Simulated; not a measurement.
The numbers below are computed, except where a source is named.
Q: Ionisation of neutral uranium, [Rn] 5f3 6d1 7s2, to U+, [Rn] 5f3 7s2, under several functionals. Scalar-relativistic Kohn-Sham, spin-polarised, spherical densities, finite nucleus; open shells are filled with parallel spins first (spin-orbit coupling, left out, can overturn this in heavy ions); a radial shooting solver on a logarithmic mesh with Libxc functionals. Known Delta-SCF values: Wu-Cohen GGA 5.770 eV; OLYP 5.490 eV; XLYP 5.526 eV. What does MS2 meta-GGA give, and what is its highest occupied eigenvalue?

A: 5.803 eV by Delta-SCF; the 6d eigenvalue is -2.768 eV. NIST: 6.194 eV (measured).

Cost: 14 timed runs behind this took 0.38 to 0.54 s of wall time each (median 0.46 s), on one thread (processor not recorded).
